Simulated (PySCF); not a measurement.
C₇H₁₂N (doublet state).
Z-matrix (Å and degrees, GFN2-xTB geometry), rows numbered from 1:
```
C 
C   1  1.3210
C   2  1.4977  1  124.16
C   3  1.5298  2  111.16  1  -126.76
C   4  1.5242  3  110.07  2   -56.55
C   5  1.5245  4  110.12  3    58.74
C   2  1.5408  1  121.22  3   179.19
N   7  1.3932  2  105.63  1  -102.63
H   1  1.0760  2  122.50  3  -178.42
H   1  1.0782  2  121.10  3     1.53
H   3  1.0918  2  109.29  1    -4.96
H   3  1.0937  2  109.06  1   112.84
H   4  1.0926  3  109.29  2    63.73
H   4  1.0917  3  109.64  2  -178.03
H   5  1.0921  4  110.16  3   179.71
H   5  1.0935  4  109.49  3   -62.40
H   6  1.0923  5  109.37  4    61.90
H   6  1.0927  5  110.31  4  -179.30
H   7  1.0996  2  106.59  1    11.02
H   8  1.0183  7  111.96  2   -92.88
```

The hyperfine couplings belong to this conformer and change with its torsions.

As a line formula: `C=C1CCCC[C@H]1[NH]` [radical].

Theory: PySCF, UKS B3LYP, pcH-1 on C H N, non-relativistic, mean-field spin-orbit, GIAO. One conformer (not necessarily the lowest) at the GFN2-xTB geometry, without solvent, vibrations or thermal averaging. Couplings are sensitive to structure, and on GFN2-xTB geometries they can be far from those on DFT ones. Stability of the SCF solution: not tested.

Q: Predict the first-order ENDOR lines of C2, C7, C6, C1, N8, H20, H19, H10, H17 and H15 under fast tumbling at B = 341.6 mT (X band).

A: For S = 1/2 in fast tumbling each set of equivalent nuclei gives two lines, ν± = |νn ± a/2| to first order, with νn = g_N μN B/h and μN/h = 7.62259 MHz/T.

| nuclei | isotope | g_N | νn (MHz) | a_iso (MHz) | lower line (MHz) | upper line (MHz) |
| --- | --- | --- | --- | --- | --- | --- |
| C2 | 13C | 1.4048 | 3.66 | 85.62 | 39.15 | 46.47 |
| C7 | 13C | 1.4048 | 3.66 | -31.14 | 11.91 | 19.23 |
| C6 | 13C | 1.4048 | 3.66 | 14.43 | 3.56 | 10.87 |
| C1 | 13C | 1.4048 | 3.66 | 2.30 | 2.51 | 4.81 |
| N8 | 14N | 0.4038 | 1.05 | 29.97 | 13.93 | 16.04 |
| H20 | 1H | 5.5857 | 14.54 | -57.37 | 14.14 | 43.23 |
| H19 | 1H | 5.5857 | 14.54 | 47.21 | 9.06 | 38.15 |
| H10 | 1H | 5.5857 | 14.54 | 6.87 | 11.11 | 17.98 |
| H17 | 1H | 5.5857 | 14.54 | 3.72 | 12.69 | 16.40 |
| H15 | 1H | 5.5857 | 14.54 | 2.37 | 13.36 | 15.73 |

The rows for 13C, of low natural abundance, apply to labelled samples.

Q: Which pairs are centred on the nuclear Larmor frequency, and which on half the coupling?

A: Centred on νn, since |a| < 2νn: C1, H10, H17 and H15. Centred on |a|/2 and split by 2νn: C2, C7, C6, N8, H20 and H19.

Q: At what field would the lower line of C1 fall to zero frequency?

A: Where νn = |a|/2, that is B = 1.15 MHz/(1.4048 × 7.62259 MHz/T) = 107 mT, as far as first order holds there.

Couplings of abundant isotopes left out: H18 (-2.2 MHz), H12 (-2.2 MHz), H11 (2.1 MHz) and H16 (2.0 MHz).

Largest spin populations (Mulliken): N8 (+0.94) and C7 (-0.06). N8 is the only atom above +0.15.

Timing: the PySCF run behind this (20 atoms in its input) needed 49 s of wall time on one thread of AMD EPYC 9R45, with a peak memory of 1.1 GiB. The host was shared, so the time is rough.
